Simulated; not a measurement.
Results of a calculation; reference values are marked as such.
Fr LIII, configuration [Ar] 3d10 4s2 4p5. Code: a radial shooting solver on a logarithmic mesh with Libxc functionals. Model: scalar-relativistic Kohn-Sham, SCAN, spin-polarised, spherical densities, finite nucleus; open shells are filled with parallel spins first (spin-orbit coupling, left out, can overturn this in heavy ions); meta-GGA in the generalised Kohn-Sham scheme; Fermi nuclear charge, rms radius 5.6951 fm. Some entries of the table are withheld. Estimate them.

| orbital | occ. | eigenvalue (Ry) | r(max) (bohr) | <1/r> (bohr^-1) |
|---|---|---|---|---|
| 1s up | 1 | -7661.734 | 0.008953 | 111.3 |
| 1s down | 1 | -7661.637 | 0.008953 | 111.3 |
| 2s up | 1 | -1572.371 | 0.05247 | 26.26 |
| 2s down | 1 | -1572.307 | 0.05247 | 26.26 |
| 2p up | 3 | -1361.349 | 0.04423 | 22.53 |
| 2p down | 3 | -1361.254 | 0.04423 | 22.53 |
| 3s up | 1 | -535.5661 | 0.1471 | 9.874 |
| 3s down | 1 | -535.4949 | 0.1471 | 9.872 |
| 3p up | 3 | -475.2997 | 0.1481 | 8.816 |
| 3p down | 3 | -475.2087 | 0.1482 | 8.815 |
| 3d up | 5 | -420.3521 | 0.1206 | 8.218 |
| 3d down | 5 | -420.2403 | 0.1206 | 8.218 |
| 4s up | 1 | (1) | 0.3120 | 4.772 |
| 4s down | 1 | (2) | 0.3122 | 4.772 |
| 4p up | 3 | -232.1467 | (3) | 4.374 |
| 4p down | 2 | -231.6517 | (4) | 4.373 |

Answer. 
(1) 4s up eigenvalue (Ry): -254.6644
(2) 4s down eigenvalue (Ry): -254.1636
(3) 4p up r(max) (bohr): 0.3245
(4) 4p down r(max) (bohr): 0.3244

Run time: the run behind this took 0.16 s (wall time) on one thread (processor not recorded).
